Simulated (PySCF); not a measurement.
# Po: excitation energy

Po [Xe] 4f14 5d10 6s2 6p4 (3P) → Po [Xe] 4f14 5d10 6s2 6p3 6d1 (5D), as a difference of total energies. Computed with PySCF 2.14 in aug-cc-pVQZ-DK3 (10s9p7d4f2g, 118 functions), with scalar relativity by spin-free X2C-1e. The calculations carry no spin-orbit coupling.

```json
{"method": "UHF", "excitation energy (cm⁻¹)": "47291"}
{"method": "M06-L", "excitation energy (cm⁻¹)": "53121"}
{"method": "M06", "excitation energy (cm⁻¹)": "52904"}
```

Spin-orbit coupling is strong in these open shells (close to jj coupling). The scalar numbers leave it out and a first-order estimate fails, so it can dominate the gap to the real levels.

The promoted electron is Rydberg-like, and one or two diffuse shells describe it only roughly, which tends to raise the upper state.
